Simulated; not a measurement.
The numbers below are computed, except where a source is named.
Species: Zn9+. Configuration: [Ar] 3d2.5 4p0.5 (fractional occupations, a model configuration).

Level of theory: scalar-relativistic Kohn-Sham, LDA (Slater exchange, Perdew-Zunger correlation), spin-polarised, spherical densities, finite nucleus; open shells are filled with parallel spins first; Fermi nuclear charge, rms radius 3.9283 fm (a radial shooting solver on a logarithmic mesh with Libxc functionals).

Energy parts (hartree):
| part | energy |
|---|---|
| total | -1760.58859 |
| kinetic | 1788.96149 |
| electron-nucleus | -4056.90884 |
| Hartree | 568.12997 |
| exchange-correlation | -60.77122 |

Orbitals (lengths in bohr, moments of r in powers of bohr; r(90%) holds 90 % of the orbital's charge):
orbital,occ.,eigenvalue (hartree),r(90%),<r^2>
1s up,1,-358.3873,0.0900,0.003416
1s down,1,-358.3822,0.0900,0.003416
2s up,1,-51.77009,0.350,0.06042
2s down,1,-51.65911,0.350,0.06027
2p up,3,-46.13840,0.324,0.04820
2p down,3,-46.05165,0.323,0.04804
3s up,1,-12.89835,0.927,0.4529
3s down,1,-12.72843,0.930,0.4555
3p up,3,-11.16778,0.954,0.4664
3p down,3,-10.99800,0.958,0.4699
3d up,2.5,-8.41150,0.974,0.4507
3d down,0,-8.22869,0.981,0.4570
4p up,0.5,-4.62283,2.10,2.421
4p down,0,-4.51685,2.11,2.453

The highest occupied level is 4p up at -125.79 eV. The configuration is held as typed, so some empty levels lie below it. The electron density at the nucleus is 2.525e+04 e/bohr^3 (large components only). The spin density at the nucleus is -1.380 e/bohr^3 (1s -0.280, 2s -3.169, 3s 2.069). Summed over all electrons, <r^2> = 6.470 bohr^2, which gives a Langevin (diamagnetic) susceptibility term of -5.12 x 10^-6 cm^3/mol. The density falls to 0.001 e/bohr^3 at r = 2.37 bohr. Spin moment in Bohr magnetons: 3.

The run behind this took 0.12 s of wall time on one thread (processor not recorded).
